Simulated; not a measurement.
F₃H₃OSiTi (`[F][Ti]([F])([F])[O][SiH3]`). Charge 0, multiplicity 1.

```xyz
9

F    -1.725    2.103    0.666
Ti   -1.232    0.977   -0.579
F    -2.594   -0.022   -1.038
F    -0.658    1.861   -1.976
O     0.060   -0.045    0.036
Si    1.277   -1.012    0.602
H     2.477   -0.804   -0.244
H     0.831   -2.424    0.527
H     1.564   -0.634    2.006
```

Task: List the harmonic frequencies (cm⁻¹, unscaled) at PBE0-D4/def2-TZVP. (An estimate is asked.)

Result: The calculation gave: 16, 42, 42, 194, 194, 203, 236, 236, 494, 714, 714, 735, 794, 794, 950, 950, 957, 1076, 2243, 2250, 2251.

Task: Is this a minimum?

Result: Yes, all 21 modes are real.

Task: Give the ideal-gas thermochemistry at 298.15 K and 1 bar (rigid rotor, harmonic oscillator; point group C3v, symmetry number 3).

Result: Zero-point energy 96.2 kJ/mol; H(298) − E = 122.4 kJ/mol; entropy 408.1 J/(mol·K), of which translation 171.5, rotation 111.4, vibration 125.2; G(298) − E = 0.7 kJ/mol. Modes under 100 cm⁻¹ are hindered rotations or soft bends, so the harmonic entropy is rough.

Wall times of runs on this molecule (9 atoms): PBE0-D4/def2-TZVP relaxation, 69 s; PBE0-D4/def2-TZVP vibrational analysis, 3.3 min. They ran on 4 threads of Arm Neoverse V2. The hosts were shared, and the program was a development build.
